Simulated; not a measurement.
Total energies of Mo(CH)Cl3 (CHCl₃Mo) from the program at PBE-D4/def2-TZVPD, gas phase (1 Eh = 27.2114 eV = 2625.5 kJ/mol). The reference geometry is relaxed at PBE0-D4/def2-SVP.

```csv
atom,x (Å),y (Å),z (Å)
Mo1,-0.434,0.107,0.183
C2,1.093,-0.268,-0.460
H3,2.077,-0.509,-0.874
Cl4,-1.403,1.345,-1.437
Cl5,0.049,1.242,2.073
Cl6,-1.381,-1.916,0.514
```

```tsv
state	geometry	energy (Eh)
charge 0 singlet	reference	-1487.13758
charge -1 doublet	reference	-1487.19719
free Mo atom (septet)	–	-68.12409
free C atom (triplet)	–	-37.79605
free H atom (doublet)	–	-0.49962
free Cl atom (doublet)	–	-459.95933
```

In the def2 sets Mo takes a core potential; there is no spin–orbit coupling.

Work out the vertical electron affinity, to the doublet.

E(charge 0 singlet) − E(charge -1 doublet) = -1487.13758 − (-1487.19719) = 0.05961 Eh = 1.62 eV.

What is the binding energy per atom against free atoms?

Atoms: 1 × (-68.12409) + 1 × (-37.79605) + 1 × (-0.49962) + 3 × (-459.95933) = -1486.29775 Eh. Binding: -1486.29775 − (-1487.13758) = 0.83983 Eh = 22.85 eV, or 3.81 eV for each of 6 atoms (no zero-point energy, no counterpoise term).

The restricted singlet is unstable towards broken spin symmetry in Hartree–Fock (as tested in another run); at PBE-D4/def2-TZVPD this wasn't settled. At PBE-D4/def2-TZVPD the highest occupied level of the charge -1 doublet lies above zero (up to 1.03 eV). By energy differences its removal costs 1.62 eV (vertical, to the charge 0 singlet, at PBE-D4/def2-TZVPD); a positive level beside a positive removal energy at the same level points to self-interaction error.

Timing: of two timed runs behind this (PBE-D4/def2-TZVPD single point; inputs of 6 atoms), the shorter needed 2.5 s of wall time and the longer 23 s, on 4 threads of Arm Neoverse V2. Launch command: `dft run in.yaml --threads 4 --pin off --events-out ev --progress --plain --max-ram 3916MiB`. The hosts were shared with other jobs. The program was a development build.
